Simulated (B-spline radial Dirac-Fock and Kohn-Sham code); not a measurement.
# Binding energies of No¹⁷⁺ at several levels of theory

System: No¹⁷⁺ in the configuration 1s2 2s2 2p6 3s2 3p6 3d10 4s2 4p6 4d10 4f14 5s2 5p6 5d10 5f5 6s2.

The density-functional columns are spherical, spin-unpolarised Dirac-Kohn-Sham results without Breit or QED terms: −ε is minus the orbital energy of the initial state and ΔSCF the difference of two total energies. The reference in the last column comes from Dirac-Fock energy differences between relaxed states, corrected for Breit and QED terms. All numbers are from a radial B-spline solver, in eV; a selection of levels is shown. The Kohn-Sham columns are given as differences from the reference. For the 1s level of heavy atoms much of the gap between ΔSCF and the reference is the Breit and QED part, -1065.5 eV here; for other levels the error of the functional can be larger.

```
     level  LDA −ε − DF  LDA ΔSCF − DF  Dirac-Fock
    K (1s)       +144.9        +1076.4    149581.0
   L1 (2s)       -191.3           -2.2     29612.4
L2 (2p1/2)        -93.4         +156.8     28637.0
L3 (2p3/2)       -167.2          +13.8     22231.7
   M1 (3s)       -137.8          -75.1      8066.5
M2 (3p1/2)       -106.9          -38.7      7620.7
M3 (3p3/2)       -112.6          -55.7      6093.7
M4 (3d3/2)        -86.5          -18.8      5412.5
M5 (3d5/2)        -90.9          -26.7      5127.0
   N1 (4s)        -86.5          -55.3      2480.4
N2 (4p1/2)        -73.5          -41.9      2272.1
N3 (4p3/2)        -71.8          -43.5      1849.2
N4 (4d3/2)        -56.0          -27.1      1524.7
N5 (4d5/2)        -55.7          -27.7      1450.4
N6 (4f5/2)        -33.1           -3.4      1021.3
N7 (4f7/2)        -33.7           -4.4      1001.0
   O1 (5s)        -37.3          -19.0       857.9
O2 (5p1/2)        -29.8          -11.8       767.4
O3 (5p3/2)        -31.5          -15.0       653.1
O4 (5d3/2)        -18.6           -2.9       516.4
O5 (5d5/2)        -18.9           -3.6       498.5
 O6,7 (5f)        -11.0           +2.8       342.2
   P1 (6s)         -3.7           +7.3       369.8
```

Values without a named source are computed, but for edge energies of neutral atoms, which are taken from tables.
